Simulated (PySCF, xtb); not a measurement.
B(H)2(Me)(PH3) (CH₈BP), SMILES BC.P (of its parts, which are bonded in the computed structure), neutral, multiplicity 1.

Harmonic wavenumbers (cm⁻¹) from xtb with GFN2-xTB at its own minimum, in rising order: 146, 162, 183, 320, 408, 519, 654, 821, 857, 898, 1009, 1031, 1081, 1106, 1120, 1193, 1399, 1521, 1528, 2333, 2364, 2367, 2415, 2427, 2977, 2988, 3033.

Problem. What does B3LYP-D3(BJ)/def2-SVP in PySCF give at its own minimum? (Estimate from the structure and the level; the computed values follow.)

Solution. 176, 176, 194, 361, 442, 538, 646, 806, 878, 932, 1009, 1045, 1088, 1121, 1122, 1159, 1318, 1457, 1457, 2413, 2438, 2443, 2473, 2474, 3005, 3074, 3083. Paired by order, the mean absolute difference is 37 cm⁻¹ and the zero-point energies are 52.7 and 53.4 kcal/mol.
